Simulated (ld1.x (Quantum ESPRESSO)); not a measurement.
uranium (U): PAW pseudisation with PW91, scalar-relativistic reference atom.

- Element: uranium
- Generator: ld1.x (Quantum ESPRESSO) 7.5
- Type: PAW
- Functional: PW91
- Relativity: scalar-relativistic
- Frozen core: [Xe] 4f14 5d10
- Valence charge: 14
- Reference configuration: 5f3 6s2 6p6 6d1 7s1.75 7p0.25
- Partial waves: 6s (bound): rcut 1.85, rcutus 1.95 bohr; 7s (bound): rcut 1.85, rcutus 1.95 bohr; 6p (bound): rcut 2.35, rcutus 2.45 bohr; 7p (bound): rcut 2.35, rcutus 2.45 bohr; 6d (bound): rcut 1.90, rcutus 2.65 bohr; 6d channel at 0.35 Ry: rcut 1.90, rcutus 2.65 bohr; 5f (bound): rcut 0.90, rcutus 1.15 bohr; 5f channel at 1.15 Ry: rcut 0.90, rcutus 1.15 bohr
- Local potential: all-electron potential smoothed inside 1.15 bohr (lloc = -1)
- Core correction: a·sin(br)/r model core, default radius (core density twice the valence density)
- Augmentation charge: PSQ, radius 1.05 bohr

Poles of the logarithmic derivatives, all-electron (AE) and pseudo (PS). s: poles at -3.5, 3.1 (AE) and -3.5, 3.0 (PS) Ry. p: poles at -1.4 (AE) and -1.4 (PS) Ry. d: poles at 1.1 (AE) and -2.0, 1.1 (PS) Ry. f: poles at -0.1, 4.4 (AE) and -0.1, 4.4 (PS) Ry. Test radius 2.88 bohr.

* Cutoffs needed: 100 Ry and 160 Ry (the cutoffs (Ry, on a coarse ladder) from which the occupation-weighted sum of valence levels, in a spherical-Bessel basis at the reference potential, stays within 10 and 1 mRy of its value at 400 Ry)
* Ghost test: ghost states, extra bound levels that the all-electron valence spectrum of the same l lacks: s at -994.3 eV, p at -105.0 eV, d at -26.8 eV; a true bound ghost makes a file unfit for plane-wave use (spherical-Bessel basis up to 400 Ry, 20 bohr box)
* Configuration tests: 1 of 7 tests not solved or not reliable; not counted: 5f2 6s2 6p6 6d2 7s1 7p0 (solver errors, printed error -33.3 eV)
* Lowest eigenvalue of the overlap operator: 0.01 (p channel)
* Density cutoff estimated by the generator: 531 Ry

Time and hardware: the run behind this took 4.6 s of wall time on one thread (processor not recorded).
